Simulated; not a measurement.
Geometry optimisation of C2H6BFSi, SMILES `B[C@@H]1C[Si@@H]1F`.

```yaml
crystal:
  periodic: [false, false, false]
  atoms:
    - {symbol: B, position_ang: [-1.082658, 1.035889, 0.565687]}
    - {symbol: C, position_ang: [-0.161136, -0.140118, 0.789868]}
    - {symbol: C, position_ang: [1.307434, -0.240877, 0.271035]}
    - {symbol: Si, position_ang: [0.099843, -0.671870, -1.040641]}
    - {symbol: F, position_ang: [-0.147385, 0.324149, -2.311989]}
    - {symbol: H, position_ang: [-2.240403, 0.967897, 0.936682]}
    - {symbol: H, position_ang: [-0.702660, 2.024483, -0.040516]}
    - {symbol: H, position_ang: [-0.511235, -1.002921, 1.387819]}
    - {symbol: H, position_ang: [1.828775, 0.728157, 0.172982]}
    - {symbol: H, position_ang: [1.936443, -1.023750, 0.727263]}
    - {symbol: H, position_ang: [-0.261618, -2.057939, -1.437490]}
basis:
  gaussian: {orbitals: def2-TZVP}
hamiltonian: {xc: pbe0, dispersion: d4}
relax: {f_tol: 0.005, max_steps: 150}
```

```sh
$ dft run in.yaml --threads 4 --pin off --events-out ev --progress --plain --max-ram 10444MiB
```

Output, abridged:

```
Functional definition: PBE0
mean field -13435.78337010 eV, -493.7559317502 hartree, gradient 2.7e-5 eV, S^2 0.000000; 0 other end points of the search recorded, 0 dependent functions left out
relax step   1: F+E_penalty+E_count = -13435.97295281 eV  Δ(F+E_penalty+E_count) = +0.000e0 eV  max|allowed force component| = 1.085e0 eV/Å  Δτ_max = 0.0000 Å  (28 SCF iters, accepted)
mean field -13435.84421170 eV, -493.7581676377 hartree, gradient 1.0e-5 eV, S^2 0.000000; 0 other end points of the search recorded, 0 dependent functions left out
relax step   2: F+E_penalty+E_count = -13436.03439415 eV  Δ(F+E_penalty+E_count) = -6.144e-2 eV  max|allowed force component| = 6.884e-1 eV/Å  Δτ_max = 0.0292 Å  (33 SCF iters, accepted)
mean field -13435.86076880 eV, -493.7587761000 hartree, gradient 9.5e-6 eV, S^2 0.000000; 0 other end points of the search recorded, 0 dependent functions left out
relax step   3: F+E_penalty+E_count = -13436.05148597 eV  Δ(F+E_penalty+E_count) = -1.709e-2 eV  max|allowed force component| = 2.302e-1 eV/Å  Δτ_max = 0.0305 Å  (33 SCF iters, accepted)
mean field -13435.86339384 eV, -493.7588725685 hartree, gradient 9.7e-6 eV, S^2 0.000000; 0 other end points of the search recorded, 0 dependent functions left out
relax step   4: F+E_penalty+E_count = -13436.05416638 eV  Δ(F+E_penalty+E_count) = -2.680e-3 eV  max|allowed force component| = 9.579e-2 eV/Å  Δτ_max = 0.0280 Å  (31 SCF iters, accepted)
mean field -13435.86472953 eV, -493.7589216541 hartree, gradient 9.7e-6 eV, S^2 0.000000; 0 other end points of the search recorded, 0 dependent functions left out
relax step   5: F+E_penalty+E_count = -13436.05540461 eV  Δ(F+E_penalty+E_count) = -1.238e-3 eV  max|allowed force component| = 4.122e-2 eV/Å  Δτ_max = 0.0085 Å  (35 SCF iters, accepted)
mean field -13435.86527995 eV, -493.7589418815 hartree, gradient 9.7e-6 eV, S^2 0.000000; 0 other end points of the search recorded, 0 dependent functions left out
relax step   6: F+E_penalty+E_count = -13436.05590168 eV  Δ(F+E_penalty+E_count) = -4.971e-4 eV  max|allowed force component| = 2.269e-2 eV/Å  Δτ_max = 0.0095 Å  (33 SCF iters, accepted)
mean field -13435.86591236 eV, -493.7589651221 hartree, gradient 9.7e-6 eV, S^2 0.000000; 0 other end points of the search recorded, 0 dependent functions left out
relax step   7: F+E_penalty+E_count = -13436.05651386 eV  Δ(F+E_penalty+E_count) = -6.122e-4 eV  max|allowed force component| = 4.719e-2 eV/Å  Δτ_max = 0.0280 Å  (33 SCF iters, accepted)
mean field -13435.86601772 eV, -493.7589689941 hartree, gradient 9.8e-6 eV, S^2 0.000000; 0 other end points of the search recorded, 0 dependent functions left out
relax step   8: F+E_penalty+E_count = -13436.05656963 eV  Δ(F+E_penalty+E_count) = -5.578e-5 eV  max|allowed force component| = 5.746e-2 eV/Å  Δτ_max = 0.0155 Å  (34 SCF iters, accepted)
mean field -13435.86626415 eV, -493.7589780501 hartree, gradient 9.8e-6 eV, S^2 0.000000; 0 other end points of the search recorded, 0 dependent functions left out
relax step   9: F+E_penalty+E_count = -13436.05679440 eV  Δ(F+E_penalty+E_count) = -2.248e-4 eV  max|allowed force component| = 6.410e-3 eV/Å  Δτ_max = 0.0070 Å  (33 SCF iters, accepted)
mean field -13435.86627803 eV, -493.7589785602 hartree, gradient 9.8e-6 eV, S^2 0.000000; 0 other end points of the search recorded, 0 dependent functions left out
relax step  10: F+E_penalty+E_count = -13436.05680613 eV  Δ(F+E_penalty+E_count) = -1.172e-5 eV  max|allowed force component| = 5.263e-3 eV/Å  Δτ_max = 0.0012 Å  (34 SCF iters, accepted)
mean field -13435.86628127 eV, -493.7589786793 hartree, gradient 9.8e-6 eV, S^2 0.000000; 0 other end points of the search recorded, 0 dependent functions left out
relax step  11: F+E_penalty+E_count = -13436.05680847 eV  Δ(F+E_penalty+E_count) = -2.339e-6 eV  max|allowed force component| = 2.785e-3 eV/Å  Δτ_max = 0.0023 Å  (34 SCF iters, accepted)
mean field -13435.86628127 eV, -493.7589786793 hartree, gradient 9.8e-6 eV, S^2 0.000000; 1 other end points of the search recorded, 0 dependent functions left out
Total energy: -13436.05684200 eV, -493.7659816570 hartree
Atom 0 at    -1.070668     1.050737     0.586969 Å, force    -0.001609     0.002785     0.001117 eV/Å
Atom 1 at    -0.197996    -0.159983     0.732026 Å, force     0.002162     0.000769    -0.000278 eV/Å
Atom 2 at     1.285774    -0.232284     0.244700 Å, force     0.000998    -0.000234     0.000791 eV/Å
Atom 3 at     0.113189    -0.689276    -1.049429 Å, force     0.000714    -0.001848     0.000418 eV/Å
Atom 4 at    -0.158298     0.263189    -2.291832 Å, force    -0.000212     0.002404    -0.001123 eV/Å
Atom 5 at    -2.197462     1.022874     0.989617 Å, force    -0.000343     0.000089     0.000574 eV/Å
Atom 6 at    -0.674328     2.023901     0.007076 Å, force    -0.000083    -0.001407    -0.000720 eV/Å
Atom 7 at    -0.533745    -1.001265     1.336058 Å, force    -0.001171    -0.001267     0.000040 eV/Å
Atom 8 at     1.778487     0.733646     0.181612 Å, force    -0.000663    -0.000294    -0.001373 eV/Å
Atom 9 at     1.896825    -0.990962     0.722111 Å, force     0.000033    -0.000048     0.000774 eV/Å
Atom 10 at    -0.176376    -2.077477    -1.438209 Å, force     0.000174    -0.000947    -0.000221 eV/Å
Dipole moment:     0.258399    -0.425496     0.061188 e Å
```

Hardware: 4 threads of an Arm Neoverse N1 on a shared host. Wall time 58 s, peak host memory 0.48 GiB.
